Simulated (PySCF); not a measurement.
Mo(NCH)(CO)5, C6HMoNO5 (singlet state).
Bonds: Mo1–N2, Mo1–C5, Mo1–C7, Mo1–C9, Mo1–C11, Mo1–C13, N2–C3, C5–O6, C7–O8, C9–O10, C11–O12, C13–O14. Hydrogens: H4 on C3.

Method used: PBE0-D3(BJ)/def2-SVP geometry optimisation, gas phase, def2 core potentials past Kr (PySCF 2.14.0).

Give the optimised bond lengths and angles.

```csv
bond,length (bohr)
Mo1–N2,4.066
Mo1–C5,3.768
Mo1–C7 and 3 like bonds,3.869
N2–C3,2.181
C3–H4,2.039
C5–O6,2.171
C7–O8 and 3 like bonds,2.162
```

Bonds in one row agree within 0.02 bohr and their mean is given. A selection of angles:
```csv
angle,degrees
N2–Mo1–C5,179.9
N2–Mo1–C7,90.7
N2–Mo1–C11,90.5
C5–Mo1–C7,89.4
C7–Mo1–C9,178.8
C7–Mo1–C11,90.0
Mo1–N2–C3,179.8
Mo1–C5–O6,179.9
Mo1–C7–O8,178.5
Mo1–C11–O12,178.7
```

The C–Mo distances run from 1.994 Å (Mo1–C5) to 2.048 Å (Mo1–C11), a spread of 0.054 Å. Mo1 (molybdenum bonded to 5 C and N) is octahedral (the three widest angles are 179.9°, 179.2° and 178.8°, the others run from 89.4° to 90.7°).

Point group: C4v (tolerance 0.08 Å). PBE0-D3(BJ)/def2-SVP frequencies: not computed here.

The PBE0-D3(BJ)/def2-SVP geometry optimisation behind this (14 atoms in its input) took 11 min of wall time on one thread of AMD EPYC, with a peak memory of 1 GiB. The host was shared, so the time is rough.
